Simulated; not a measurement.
Q: Po19+, configuration [Kr] 4d10 4f14 5s2 5p3. Method: non-relativistic Kohn-Sham, exchange-only LDA, spin-polarised, spherical densities, point nucleus; open shells are filled with parallel spins first (spin-orbit coupling, left out, can overturn this in heavy ions); relativity is left out, which matters for an element this heavy; computed with a radial shooting solver on a logarithmic mesh with Libxc functionals. Some entries of the table are withheld. Estimate them.

orbital  occ.  eigenvalue (eV)  <r^2> (bohr^2)  <1/r> (bohr^-1)
1s up       1        -83452.84       0.0004340            83.40
1s down     1        -83452.15       0.0004340            83.40
2s up       1        -14503.33        0.006712            19.69
2s down     1        -14502.93        0.006712            19.69
2p up       3        -14000.98        0.004939            19.74
2p down     3        -14000.41        0.004939            19.74
3s up       1        -3814.219         0.04107            7.683
3s down     1        -3813.760         0.04107            7.683
3p up       3        -3573.024         0.03764            7.646
3p down     3        -3572.503         0.03764            7.646
3d up       5        -3121.731         0.02875            7.588
3d down     5        -3121.231         0.02875            7.588
4s up       1        -1182.793          0.1904            3.421
4s down     1        -1181.820          0.1901            3.423
4p up       3        -1075.479          0.1929            3.342
4p down     3        -1074.439          0.1925            3.344
4d up       5        -876.4924          0.1962            3.180
4d down     5        -875.3615          0.1956            3.184
4f up       7        -604.5805          0.1972            2.911
4f down     7        -603.3115          0.1956            2.917
5s up       1        -509.9793          0.7511            1.650
5s down     1        -503.6779          0.7489            1.655
5p up       3              (1)          0.8041            1.585
5p down     0              (2)          0.8028            1.589

A: 
(1) 5p up eigenvalue (eV): -467.6823
(2) 5p down eigenvalue (eV): -461.2982

Time and hardware: the run behind this took 0.33 s of wall time on one thread (processor not recorded).
